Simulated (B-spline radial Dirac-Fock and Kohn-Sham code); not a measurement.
## Binding energies of Np²⁶⁺ at several levels of theory

System: neptunium as Np²⁶⁺, [Kr] 4d10 4f14 5s2 5p5.

The density-functional columns are spherical, spin-unpolarised Dirac-Kohn-Sham results without Breit or QED terms: −ε is minus the orbital energy of the initial state and ΔSCF the difference of two total energies. The reference in the last column comes from relaxed Dirac-Fock hole states (ΔSCF) with Breit and QED corrections and a finite nucleus. All numbers are from a B-spline atomic structure program, in eV; a selection of levels is shown. The Kohn-Sham columns are given as differences from the reference. For the 1s level of heavy atoms much of the gap between ΔSCF and the reference is the Breit and QED part, -764.9 eV here; for other levels the error of the functional can be larger.

```
level  LDA −ε − DF  LDA ΔSCF − DF  Dirac-Fock
    K        -36.1         +762.3    119367.4
   L1       -197.7          -32.7     23131.5
   L2       -122.4          +90.3     22300.6
   L3       -165.7           +1.2     18308.1
   M1       -128.8          -70.0      6431.5
   M2       -103.6          -40.6      6056.7
   M3       -105.4          -50.0      5124.0
   M4        -80.1          -15.3      4536.9
   M5        -83.2          -21.0      4351.0
   N1        -78.3          -46.7      2169.5
   N2        -67.0          -35.2      1998.8
   N4        -49.8          -20.1      1476.6
   N5        -49.7          -20.6      1430.4
   N6        -30.2           +0.1      1073.6
   N7        -30.7           -0.7      1061.7
   O1        -20.6           -2.2       942.2
 O2,3        -13.4           +3.7       819.2
```

Values without a named source are computed, but for edge energies of neutral atoms, which are taken from tables.
